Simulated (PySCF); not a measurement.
## Atomic charges by several schemes

Compound: C4H15NSi3.
Geometry (GFN2-xTB, Å), atoms numbered from 1 in this order:
```
atom  x, y, z in Å
Si1   -2.5653   -1.2677    1.1262
N2    -2.0438   -0.1739   -0.1276
Si3   -3.1081    1.0840   -0.6938
Si4   -0.4525   -0.3349   -0.8304
C5     0.8675   -0.1556    0.5239
C6     2.2597   -0.3591   -0.0165
C7     3.4386    0.2837    0.6509
C8     2.9721    0.7733   -0.6883
H9    -1.6117   -2.3745    1.1891
H10   -2.6013   -0.5552    2.4079
H11   -3.8987   -1.7670    0.7876
H12   -3.4975    0.7890   -2.0751
H13   -4.2772    1.1067    0.1824
H14   -2.4076    2.3688   -0.6322
H15   -0.3020    0.7109   -1.8445
H16   -0.3541   -1.6537   -1.4714
H17    0.6790   -0.8782    1.3213
H18    0.8007    0.8334    0.9806
H19    2.4184   -1.3449   -0.4375
H20    4.3695   -0.2610    0.7051
H21    3.2545    0.9090    1.5118
H22    2.4720    1.7288   -0.7328
H23    3.5830    0.5653   -1.5535
```

Density: PBE0/pcSseg-1 (PySCF); schemes: Mulliken, IAO, Hirshfeld and ESP-fitted. One conformer (not necessarily the lowest) at the GFN2-xTB geometry, without solvent, vibrations or thermal averaging. GFN2-xTB frequencies show an imaginary mode (24i cm⁻¹), so this geometry is no minimum at that level.

Problem. What partial charge does each atom carry?

Solution. In e; atoms taken as equivalent share a row and are averaged (×n: the atom named and its like, n in all):

```csv
atom,environment,Mulliken,IAO,Hirshfeld,ESP-fitted
Si1/Si3,SiH3 silicon,+0.644,+0.744,+0.347,+0.414
N2,nitrogen bridging silicon atoms,-1.089,-1.039,-0.349,-0.455
Si4,SiH2 silicon,+0.805,+0.884,+0.367,+0.473
C5,sp3 carbon bound to silicon,-0.453,-0.544,-0.157,-0.641
C6,three-membered-ring carbon,-0.326,-0.125,-0.039,+0.139
C7/C8,three-membered-ring carbon,-0.190,-0.298,-0.093,-0.336
H9 (×6),Si–H hydrogen,-0.097,-0.134,-0.079,-0.088
H15/H16,Si–H hydrogen,-0.089,-0.138,-0.082,-0.102
H17/H18,methylene hydrogen,+0.142,+0.144,+0.040,+0.203
H19,methine hydrogen,+0.127,+0.140,+0.043,+0.094
H20/H23,methylene hydrogen,+0.127,+0.148,+0.046,+0.135
H21/H22,methylene hydrogen,+0.124,+0.144,+0.045,+0.145
```

Mean size of the charges over all atoms: IAO 0.294 e, Mulliken 0.261 e, ESP-fitted 0.218 e, Hirshfeld 0.119 e. Each set sums to the total charge, 0, to within 0.001 e. The Hirshfeld scheme divides the density at each point in proportion to the densities of the neutral, spherically averaged free atoms. The Mulliken scheme gives each basis function's population to the atom it is centred on and halves the overlap population of two atoms between them.

Some averages cover members that differ in this geometry: C7/C8, ESP-fitted -0.386 to -0.285; H17/H18, ESP-fitted +0.171 to +0.235; Si1/Si3, ESP-fitted +0.391 to +0.437; H9 (×6), ESP-fitted -0.101 to -0.063 e.

Lowest charge. The schemes don't all agree: Mulliken N2 (-1.089); IAO N2 (-1.039); Hirshfeld N2 (-0.349); ESP-fitted C5 (-0.641).

Highest charge. All schemes agree: Mulliken Si4 (+0.805); IAO Si4 (+0.884); Hirshfeld Si4 (+0.367); ESP-fitted Si4 (+0.473).

Problem. Sum the charges by element, for elements with more than one atom.

Solution. 
| element | atoms | Mulliken | IAO | Hirshfeld | ESP-fitted |
| --- | --- | --- | --- | --- | --- |
| Si | 3 | +2.094 | +2.373 | +1.061 | +1.301 |
| C | 4 | -1.159 | -1.266 | -0.381 | -1.173 |
| H | 15 | +0.154 | -0.067 | -0.331 | +0.328 |

Problem. How closely do the schemes follow one another over all atoms?

Solution. Correlation coefficient and root-mean-square difference: Mulliken with IAO 0.99, 0.071 e; IAO with Hirshfeld 0.98, 0.247 e; Mulliken with Hirshfeld 0.96, 0.225 e; IAO with ESP-fitted 0.91, 0.192 e; Hirshfeld with ESP-fitted 0.88, 0.150 e; Mulliken with ESP-fitted 0.85, 0.202 e.

Problem. How many electrons does the Mulliken scheme count on Si3?

Solution. Its own charge is +0.648 e, so Z − q = 13.352.

Timing: the PBE0/pcSseg-1 NMR shielding run behind this (23 atoms in its input) took 1.8 min (wall time) on one thread of Arm Neoverse N1, with a peak memory of 1.1 GiB. The host was shared, so the time is rough.
